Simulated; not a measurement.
The gradient vanishes at this geometry of GeF(CH3)3.

```xyz
14

Ge    -0.0252     0.0000     0.3631
F     -0.1461     0.0000     2.1439
C      1.9042     0.0000    -0.0177
H      2.4455     0.0000     0.9376
H      2.1948    -0.8930    -0.5864
H      2.1948     0.8930    -0.5864
C     -0.9394     1.6401    -0.2008
H     -0.9147     1.7360    -1.2955
H     -1.9861     1.6227     0.1290
H     -0.4438     2.5147     0.2403
C     -0.9394    -1.6401    -0.2008
H     -0.9147    -1.7360    -1.2955
H     -0.4438    -2.5147     0.2403
H     -1.9861    -1.6227     0.1290
```
Charge 0, spin multiplicity 1.

**Question.** A frequency calculation with PBE/def2-TZVP, restricted follows. What does it show?

**Answer.** First-order saddle, 101i cm⁻¹. Harmonic wavenumbers (cm⁻¹): 101i, 105, 113, 161, 163, 176 (the lowest ones). The lowest imaginary mode moves mainly H4, H5, H6. Stepping along it and relaxing lowers the energy by 0.62 kcal/mol: the bonds are kept, in a shape that is tetrahedral (that point against this one: another conformation, F–Ge–C–H torsions 60° against 0/60/119°), and the point group is then C3v (minimum).
